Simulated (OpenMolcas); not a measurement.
Ionisation energies of thorium

```yaml
Program: OpenMolcas 26.06
Basis: ANO-RCC-VQZP [10s9p7d5f3g2h]
Scalar_Hamiltonian: DKH2, point nucleus
Spin-orbit_coupling: RASSI with atomic mean-field integrals over the reference wave functions, term energies averaged over their components
```

Active shells in each charge state: the valence d, s shells, with orbitals averaged over the low states. Where CASPT2's correlated closed shells are named, they are those of the first ion.

A. CASSCF
B. SS-CASPT2, IPEA 0.25 Eh, imaginary shift 0.1 Eh (closed shells correlated: 6s 6p)
C. SS-CASPT2, IPEA 0.25 Eh, imaginary shift 0.1 Eh (closed shells correlated: 5d 6s 6p)
D. SS-CASPT2, IPEA 0 Eh, imaginary shift 0.1 Eh (closed shells correlated: 6s 6p)

Energies in eV between the lowest computed levels, named as in B; reference values from the NIST Atomic Spectra Database with their kind.

```
          From                    To      A      B      C      D  Spin-orbit share in B         Reference
Th 6d2 7s2 3F2  Th+ 6d2 7s 2D 3/2(1)  4.952  6.057  6.112  6.281                 -0.027  6.307 (measured)
```

Other lowest levels: A, Th 6d2 7s2 3F2 to 6d2 7s 4F 3/2.

Error against the reference values, in %:

```json
{"From": "Th", "Reference": "measured", "A": "-21.5", "B": "-4.0", "C": "-3.1", "D": "-0.4"}
```

Absolute error against the one measured value: A 1.36 eV, B 0.25 eV, C 0.19 eV, D 0.03 eV. D lies closest.

The lowest level within the active space need not be the ion's true ground level.

Time and hardware: the OpenMolcas run behind this took 28 min on one thread (processor not recorded). Command: `pymolcas a.inp > a.log`.
